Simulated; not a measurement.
Candidate structures and what became of them. MgF2. Multiplicity 1 throughout.

Calculation: PBE-D3(BJ)/def2-TZVP, restricted as run.

|  | start | first stationary point | final structure | point group | ΔE (kcal/mol) |
|---|---|---|---|---|---|
| A | linear | minimum | same bonds, linear | D∞h | 0.0 |
| B | bent 90 | minimum | same bonds, linear | D∞h | 0.0 |
| C | bent 150 | minimum | same bonds, linear | D∞h | 0.0 |
| D | bent 120 | minimum | same bonds, linear | D∞h | 0.0 |

ΔE is the electronic energy of the final structure above the lowest one found. Bonds are judged by distance (1.2 times the sum of covalent radii, 1.32 for bridging hydrogen, 1.5 where pieces are held stiffly; atoms across a flat four-ring of two O, N, S or halogen bridges, and doubly bridged s-block atoms, are not joined). An optimiser finds the nearest stationary point, so a lower structure may exist.
